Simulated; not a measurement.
Results of a calculation; reference values are marked as such.
Species: B4+. Configuration: 1s1.

Level of theory: scalar-relativistic Kohn-Sham, AM05, spin-unpolarised, spherical densities, finite nucleus; Fermi nuclear charge, rms radius 2.406 fm; without spin polarisation the odd electron is poorly described (a radial shooting solver on a logarithmic mesh with Libxc functionals).

Energy parts (eV):
part                    energy
total                 -330.421
kinetic                329.429
electron-nucleus      -669.565
Hartree                 41.699
exchange-correlation   -31.984

Orbitals (lengths in bohr, moments of r in powers of bohr; <r^-3> diverges for s and p1/2; r(max) is where P^2 peaks):
1s: occ. 1; eigenvalue (eV) -297.7391; <r^2> 0.1258; <r^4> 0.04021; r(max) 0.2022

The highest occupied level is 1s at -297.74 eV. The density falls to 0.001 e/bohr^3 at r = 1.08 bohr. For comparison, the ionisation energy in NIST's Atomic Spectra Database is 340.23 eV (theoretical). In exact Kohn-Sham theory the highest level is minus the ionisation energy, but local and semilocal functionals leave it too shallow, through self-interaction and a potential that decays too fast; potentials with the right tail come closer.

Run on one thread of a shared host, so times are rough (Arm Neoverse V2): 0.02 s of CPU time, 0.02 s wall, 12 iterations on 2189 mesh points.
